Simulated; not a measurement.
Q: Coulomb parameter of the 4f shell of the terbium ion Tb+ in the model configuration [Xe] 4f9 6s1, as a second difference U = [E(n + 0.5) + E(n - 0.5) - 2 E(n)] / (0.5)^2 with all orbitals relaxed. "Bare": the charge of the atom changes with n. "Screened": the 6s shell takes up the change at fixed total charge, which measures U(4f,4f) + U(6s,6s) - 2 U(4f,6s). All-electron calculation, Dirac Kohn-Sham, PBE, spin-unpolarised, spherical densities, point nucleus; open shells are shared between the two j in proportion to 2j + 1. Program: a radial shooting solver on a logarithmic mesh with Libxc functionals. Estimate both.

A: U(bare) = 14.124 eV, U(screened by 6s) = 5.694 eV.

Run times: 5 timed runs behind this took 0.24 to 0.3 s of wall time each (median 0.26 s), on one thread (processor not recorded).
